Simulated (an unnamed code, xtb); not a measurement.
Species: CW (charge 0, triplet). SMILES: [C][W]

Atoms: W1, C2. Bonds: W1-C2.

Optimised bond lengths (Å) and angles (degrees) at several levels: GFN-FF with xtb; GFN1-xTB with xtb; PBE/def2-TZVP with the unnamed code; r2SCAN/def2-TZVP with the unnamed code; MP2/def2-TZVP with the unnamed code. The DFT and MP2 runs are spin-unrestricted. The Hartree–Fock reference under MP2 is heavily spin-contaminated (⟨S²⟩ = 3.59, against 2 for a pure triplet; PBE gives 2.03 and r2SCAN 2.07), so the MP2 length is not that of a clean triplet.

```csv
coordinate,GFN-FF,GFN1-xTB,PBE/def2-TZVP,r2SCAN/def2-TZVP,MP2/def2-TZVP
W1-C2,1.748,1.892,1.717,1.716,1.645
```
